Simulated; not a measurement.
C4H9B can be A, `CCB1CC1`, or B, `C=C(C)BC`.

Isolated molecules relaxed with PBE0-D4/def2-TZVP; ΔE leaves out vibrations. CBS: MP2 limit from def2 TZ/QZ plus the TZ coupled-cluster correction, frozen cores. Functionals use def2-TZVPP. B3LYP here is the variant with VWN-RPA as its local correlation; programs differ in this. One conformer a species, not always the lowest.

(1) Which is lower in electronic energy at CCSD(T)/CBS, and by how much? (Best estimate.)

(2) Give E(B) − E(A) in kJ/mol with PBE-D4, MP2/def2-TZVPP, CCSD(T)/def2-TZVPP, B3LYP, r2SCAN-D4, ωB97M-V, CCSD/def2-TZVPP. (An estimate is asked.)

Largest T1 diagnostic: 0.010.

Results:

(1) Computed: B, by 70.1 kJ/mol.

(2) Computed: PBE-D4 -54.8, MP2/def2-TZVPP -63.7, CCSD(T)/def2-TZVPP -71.4, B3LYP -70.7, r2SCAN-D4 -57.2, ωB97M-V -59.4, CCSD/def2-TZVPP -69.0. None reverses the order clearly.

From PBE to PBE0 (25 % exact exchange), in def2-TZVPP and without D4, E(B) − E(A) moves by +4.1 kJ/mol. In def2-TZVPP, CCSD(T) changes the Hartree–Fock value by +11.3 kJ/mol (the triples alone add −2.3 kJ/mol) and MP2 changes it by +18.9 kJ/mol.

Wall-clock times of runs on species here (14 atoms): PBE-D4/def2-TZVPP single point (2 runs), 2.5 to 2.8 s each; CCSD(T)/def2-TZVPP single point (2 runs), 3 to 3.5 min each. They ran on 4 threads of Arm Neoverse V1 or Arm Neoverse V2. The hosts were shared, and the program was a development build.
